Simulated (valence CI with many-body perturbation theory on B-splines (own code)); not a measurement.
W IV: E2, M1 decay

Calculated by valence CI with perturbative core correlation (CI+MBPT): three valence electrons over a frozen Dirac-Fock core [Xe] 4f14, radial functions for each j: 9 s, 9 p, 10 d, 8 f, 5 g, 3 h, 1 i, with the one-electron correlation potential Σ1, the two-electron term Σ2, the three-electron term Σ3, Breit, model QED; selected CI, second order for the rest, scaled by the run's own slope (own B-spline code, finite nucleus).

Against 53 firmly paired measured levels this calculation errs by 1247 cm⁻¹ on average and by 2882 at most. With 11 doubtful pairs counted in, the figures over all 64 are 1259 and 2882. The measured levels come from a selection out of J. Phys. B 45, 035001 (2012).

Lines 52 to 101 of 120 in falling wavelength, among levels below 116356 cm⁻¹, chosen from the decays that carry over 1 % of a level's rate. Wavelengths and rates use the calculated energies, and at a given line strength a rate goes as λ⁻³ for M1 and λ⁻⁵ for E2, so a wrong wavelength makes a wrong rate. Electric multipoles are in the length gauge with retardation, E1 and E2 with the static RPA response of the core. M1 uses the operator L + gS. Weak lines are less certain than strong ones. Lines between different terms over intervals too small for the method are left out, as are lines whose strength nearly cancels.

Where both levels of a line are paired with measured ones, from J. Phys. B 45, 035001 (2012), the wavelength that these give stands beside the calculated one, and Miss is how far the calculated wavelength lies from it. The measured values were transcribed from the pages of the source, so a misread entry can't be ruled out. A question mark means that the comparison is doubtful, for a reason given below the table.

Names give the largest LS component (configuration and term), which can be under half, so a name can repeat, a term be missing and a line seem to break the LS rules; names also repeat where a configuration has a term twice. Letters in brackets count levels of one name in rising energy.

| λ vac (Å) | λ from measured levels | Miss (%) | Upper | Lower | Type | A (s⁻¹) | Branch % |
| --- | --- | --- | --- | --- | --- | --- | --- |
| 5300 | 5445 | -2.7 | 5d3 2P_1/2 | 5d3 4F_3/2 | M1 | 9.92e-02 | 1.6 |
| 5300 | 5445 | -2.7 | 5d3 2P_1/2 | 5d3 4F_3/2 | E2 | 8.92e-02 | 1.5 |
| 5292 | 5519 | -4.1 | 5d3 2D_5/2 [b] | 5d3 2P_3/2 | M1 | 1.20e+00 | 2.8 |
| 5268 | 5400 | -2.4 ? | 5d3 4P_3/2 [b] | 5d3 4F_3/2 | M1 | 2.44e+00 | 14.7 |
| 5164 | 5384 | -4.1 | 5d3 2D_3/2 | 5d3 2P_3/2 | M1 | 7.83e-01 | 2.5 |
| 5020 | 5220 | -3.8 | 5d3 2F_7/2 | 5d3 4F_9/2 | M1 | 2.72e+00 | 41.8 |
| 5020 | 5220 | -3.8 | 5d3 2F_7/2 | 5d3 4F_9/2 | E2 | 3.43e-01 | 5.3 |
| 5019 | 5201 | -3.5 | 5d3 2D_5/2 [a] | 5d3 4F_5/2 | M1 | 1.26e+00 | 12.0 |
| 4901 | 5211 | -5.9 | 5d3 2D_5/2 [b] | 5d3 2G_9/2 | E2 | 4.83e-01 | 1.1 |
| 4705 | 4873 | -3.4 | 5d3 2D_5/2 [b] | 5d3 2D_5/2 [a] | M1 | 1.94e+00 | 4.6 |
| 4604 | 4768 | -3.4 | 5d3 2D_3/2 | 5d3 2D_5/2 [a] | M1 | 6.00e+00 | 19.1 |
| 4604 | 4768 | -3.4 | 5d3 2D_3/2 | 5d3 2D_5/2 [a] | E2 | 3.51e-01 | 1.1 |
| 4560 | 4780 | -4.6 | 5d2 6s 4F_3/2 | 5d3 4P_1/2 | E2 | 6.27e-01 | 1.9 |
| 4528 | 4719 | -4.0 | 5d3 2F_5/2 | 5d3 4F_7/2 | E2 | 2.91e-01 | 4.9 |
| 4528 | 4719 | -4.0 | 5d3 2F_5/2 | 5d3 4F_7/2 | M1 | 1.35e-01 | 2.3 |
| 4488 | 4623 | -2.9 | 5d3 2P_3/2 | 5d3 4F_5/2 | M1 | 4.34e+00 | 27.9 |
| 4444 | 4615 | -3.7 | 5d3 2F_7/2 | 5d3 4F_7/2 | M1 | 1.76e-01 | 2.7 |
| 4277 | 4392 | -2.6 | 5d3 2D_5/2 [a] | 5d3 4F_3/2 | M1 | 1.34e-01 | 1.3 |
| 4263 | 4450 | -4.2 | 5d2 6s 4F_3/2 | 5d3 4P_3/2 [a] | E2 | 7.13e-01 | 2.1 |
| 4137 | 4381 | -5.6 | 5d2 6s 4F_7/2 | 5d3 2H_9/2 | E2 | 5.63e-01 | 1.2 |
| 3898 | 4038 | -3.4 ? | 5d3 2D_5/2 [b] | 5d3 4P_3/2 [b] | M1 | 8.91e+00 | 20.9 |
| 3889 | 4020 | -3.3 | 5d3 2F_7/2 | 5d3 4F_5/2 | M1 | 9.16e-01 | 14.1 |
| 3889 | 4020 | -3.3 | 5d3 2F_7/2 | 5d3 4F_5/2 | E2 | 1.25e-01 | 1.9 |
| 3885 | 3973 | -2.2 | 5d3 2P_3/2 | 5d3 4F_3/2 | M1 | 1.43e+00 | 9.2 |
| 3870 | 4020 | -3.7 | 5d2 6s 4F_5/2 | 5d3 4P_3/2 [a] | E2 | 5.56e-01 | 1.4 |
| 3828 | 3965 | -3.4 ? | 5d3 2D_3/2 | 5d3 4P_3/2 [b] | M1 | 2.64e+00 | 8.4 |
| 3828 | 3965 | -3.4 ? | 5d3 2D_3/2 | 5d3 4P_3/2 [b] | E2 | 5.71e-01 | 1.8 |
| 3812 | 3941 | -3.3 | 5d3 2D_3/2 | 5d3 2P_1/2 | M1 | 1.14e+00 | 3.6 |
| 3698 | 3832 | -3.5 | 5d3 2D_5/2 [b] | 5d3 4P_5/2 | M1 | 9.59e+00 | 22.5 |
| 3691 | 3841 | -3.9 | 5d2 6s 4F_9/2 | 5d3 4P_5/2 | E2 | 2.92e+00 | 5.4 |
| 3662 | 3870 | -5.4 | 5d2 6s 4F_5/2 | 5d3 4F_9/2 | E2 | 1.51e+00 | 3.9 |
| 3636 | 3854 | -5.7 | 5d2 6s 4F_3/2 | 5d3 4F_7/2 | E2 | 1.34e+00 | 4.0 |
| 3635 | 3766 | -3.5 | 5d3 2D_3/2 | 5d3 4P_5/2 | M1 | 3.32e-01 | 1.1 |
| 3530 | 3693 | -4.4 | 5d3 2D_5/2 [b] | 5d3 2H_9/2 | E2 | 3.70e+00 | 8.7 |
| 3523 | 3701 | -4.8 | 5d2 6s 4F_9/2 | 5d3 2H_9/2 | E2 | 1.67e+00 | 3.1 |
| 3477 | 3579 | -2.9 | 5d3 2F_5/2 | 5d3 4F_3/2 | M1 | 1.89e+00 | 31.7 |
| 3477 | 3579 | -2.9 | 5d3 2F_5/2 | 5d3 4F_3/2 | E2 | 5.92e-01 | 9.9 |
| 3428 | 3568 | -3.9 | 5d3 2D_5/2 [b] | 5d3 2G_7/2 | M1 | 8.50e-01 | 2.0 |
| 3373 | 3511 | -3.9 | 5d3 2D_3/2 | 5d3 2G_7/2 | E2 | 6.10e+00 | 19.4 |
| 3361 | 3471 | -3.2 | 5d2 6s 4F_7/2 | 5d3 4P_3/2 [a] | E2 | 1.88e+00 | 4.0 |
| 3346 | 3527 | -5.2 | 5d2 6s 4F_5/2 | 5d3 4F_7/2 | E2 | 7.83e+00 | 20.2 |
| 3339 | 3530 | -5.4 | 5d2 6s 4P_1/2 | 5d3 4P_5/2 | E2 | 1.20e+01 | 9.6 |
| 3255 | 3430 | -5.1 | 5d2 6s 4F_3/2 | 5d3 4F_5/2 | E2 | 1.14e+01 | 34.3 |
| 3255 | 3430 | -5.1 | 5d2 6s 4F_3/2 | 5d3 4F_5/2 | M1 | 3.39e-01 | 1.0 |
| 3203 | 3359 | -4.6 | 5d2 6s 4F_7/2 | 5d3 4F_9/2 | E2 | 6.11e+00 | 12.9 |
| 3167 | 3346 | -5.4 ? | 5d2 6s 2F_5/2 | 5d3 2H_9/2 | E2 | 1.37e+01 | 16.4 |
| 3084 | 3244 | -4.9 ? | 5d2 6s 2F_5/2 | 5d3 2G_7/2 | E2 | 7.26e+00 | 8.7 |
| 3043 | 3128 | -2.7 | 5d3 2D_3/2 | 5d3 4P_1/2 | M1 | 5.29e-01 | 1.7 |
| 3043 | 3128 | -2.7 | 5d3 2D_3/2 | 5d3 4P_1/2 | E2 | 5.01e-01 | 1.6 |
| 3021 | 3169 | -4.7 | 5d2 6s 4F_5/2 | 5d3 4F_5/2 | E2 | 9.09e+00 | 23.5 |

Over the 44 lines with a measured wavelength and no question mark the mean size of the miss is 3.9 %, the median 3.8 % and the largest 5.9 %. With the 6 doubtful ones counted in, the figures over all 50 are 3.9 %, 3.8 % and 5.9 %.

Doubtful pairings, in cm⁻¹ above the measured ground level. Weight is the share of the computed level that has the source's configuration and term, or its configuration where the label shows no term; it is summed over the four largest components and can fall short.

| Level | Label in the source | Measured | Computed | Difference | Weight % | Doubt |
| --- | --- | --- | --- | --- | --- | --- |
| 5d3 4P_3/2 [b] | 5d3 2D | 18519.0 | 18984.1 | +465 | 40 | the computed level leads with another term |
| 5d2 6s 2F_5/2 | 5d2 6s 4P | 46087.6 | 47881.6 | +1794 | 22 | the computed level leads with another term |

Timing: the run behind this needed 3.1 min of wall time on one thread of Intel Xeon at 2.3 GHz. The host was shared with other jobs.
